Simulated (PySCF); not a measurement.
Species: C7H8O2 (charge +1 and doublet state).
Geometry (GFN2-xTB, Å), atoms numbered from 1 in this order:
```
atom  x, y, z in Å
C1    -3.0007    0.4102    0.1003
C2    -1.9672   -0.4321    0.3404
C3    -0.6479   -0.1188   -0.0010
C4     0.3138    0.7393   -0.4253
C5     0.7997    2.0732   -0.6450
C6     0.7240   -0.6601   -0.2162
O7     1.6031   -0.9246    0.8723
C8     2.2842   -2.0520    0.7929
O9     2.2752   -2.8141   -0.1224
H10   -4.0066    0.1477    0.3845
H11   -2.8581    1.3627   -0.3854
H12   -2.1390   -1.3966    0.8020
H13    1.7954    2.2029   -0.2143
H14    0.1109    2.8308   -0.2755
H15    0.9310    2.2193   -1.7248
H16    0.8982   -1.3992   -1.0091
H17    2.8770   -2.1766    1.7166
```

The hyperfine couplings belong to this conformer and change with its torsions.

As a line formula: `[CH2+][CH]C1=C(C)[C@H]1OC=O` [radical] (charge +1).

Computed with UKS B3LYP, pcH-1 on C H O, non-relativistic, mean-field spin-orbit, GIAO (PySCF). The structure is a single GFN2-xTB conformer in the gas phase; no vibrational or solvent corrections. Couplings are sensitive to structure, and on GFN2-xTB geometries they can be far from those on DFT ones, by a factor of two or more for some ions and for spin on atoms past the first row. The frame is twisted about the C2–C3 bond at this geometry (dihedral C1–C2–C3–C4 = 10°); couplings at other torsion angles weren't computed. The SCF solution wasn't tested for stability.

**Question.** Where do the isotropic ENDOR lines of H16, H17, H13/H14/H15, H10, H11 and H12 fall at 3369.9 mT, to first order?

**Answer.** For S = 1/2 in fast tumbling each set of equivalent nuclei gives two lines, ν± = |νn ± a/2| to first order, with νn = g_N μN B/h and μN/h = 7.62259 MHz/T.

| nuclei | isotope | g_N | νn (MHz) | a_iso (MHz) | lower line (MHz) | upper line (MHz) |
| --- | --- | --- | --- | --- | --- | --- |
| H16 | 1H | 5.5857 | 143.48 | 143.53 | 71.72 | 215.25 |
| H17 | 1H | 5.5857 | 143.48 | 66.27 | 110.34 | 176.62 |
| H13/H14/H15 | 1H | 5.5857 | 143.48 | 37.82 | 124.57 | 162.39 |
| H10 | 1H | 5.5857 | 143.48 | -24.33 | 131.32 | 155.65 |
| H11 | 1H | 5.5857 | 143.48 | -23.52 | 131.72 | 155.24 |
| H12 | 1H | 5.5857 | 143.48 | -1.14 | 142.91 | 144.05 |

**Question.** Which pairs are centred on the nuclear Larmor frequency, and which on half the coupling?

**Answer.** Centred on νn, since |a| < 2νn: H16, H17, H13/H14/H15, H10, H11 and H12. No pair has |a| > 2νn.

**Question.** At what field would the lower line of H11 fall to zero frequency?

**Answer.** Where νn = |a|/2, that is B = 11.76 MHz/(5.5857 × 7.62259 MHz/T) = 276 mT, as far as first order holds there.

Class means assume fast exchange of nuclei equivalent by connectivity; if that motion is slow, each nucleus keeps its own coupling. H10 and H11 aren't averaged: C1 is flat or nearly so (angle sum 360°), and its turn about the short C1–C2 bond (1.35 Å) is taken as slow. The three 1H nuclei of mean +37.8 MHz run from 3.6 to 82.7 MHz in the frozen geometry.

The SMILES draws the unpaired electron on C2; the largest computed Mulliken spin population is on C1 (0.38 against -0.01).

The PySCF run behind this (17 atoms in its input) took 3.7 min of wall time on one thread of Intel Xeon at 2.5 GHz, with a peak memory of 0.97 GiB. The host was shared, so the time is rough.
